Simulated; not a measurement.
The same ligand exchange along the group B, Al, Ga, In.

Gas-phase electronic energies from the program, PBE0-D4/def2-TZVP geometries. CCSD(T)/CBS adds triple-zeta CCSD(T) − MP2 to the extrapolated MP2 energy (def2 sets, frozen cores). This one scheme is used for every species. DFT in def2-TZVPP. Elements past krypton have def2 core potentials. For Ga, In outer-core shells are correlated without core-valence functions, which leaves a few kJ/mol of doubt a bond. Scalar relativity is left out up to krypton. One conformer a species, not always the lowest.

| reaction | MP2/CBS(def2) (kcal/mol) | B97M-V (kcal/mol) | LDA (SPW92) (kcal/mol) | ωB97M-V (kcal/mol) |
| --- | --- | --- | --- | --- |
| `CB(N)S` + CH₃OH → `COB(C)N` + H₂S | -11.4 | -13.0 | -13.1 | -13.2 |
| `[CH3][Al]([NH2])[SH]` + CH₃OH → `C[O][Al]([CH3])[NH2]` + H₂S | -3.5 | -4.2 | -3.6 | -4.3 |
| `[CH3][Ga]([NH2])[SH]` + CH₃OH → `C[O][Ga]([CH3])[NH2]` + H₂S | 8.8 | 8.3 | 8.6 | 8.5 |
| `[CH3][In]([NH2])[SH]` + CH₃OH → `C[O][In]([CH3])[NH2]` + H₂S | 15.8 | 15.2 | 15.9 | 16.0 |

Problem. Give the CCSD(T)/CBS values in the same order. (An estimate is asked.)

Solution. The program gave: -12.4, -3.8, 8.3, 15.1 kcal/mol.

Largest T1 diagnostic: 0.015, for `C[O][In]([CH3])[NH2]`.

Wall-clock times of runs on species here: PBE0-D4/def2-TZVP vibrational analysis (10 runs), 2.9 s to 3.5 min each. They ran on 2 to 4 threads of various AMD EPYC, Arm Neoverse and Intel Xeon processors (where recorded), plus one NVIDIA H100 GPU for 3 of the runs. Some shared hosts and GPUs; development build.
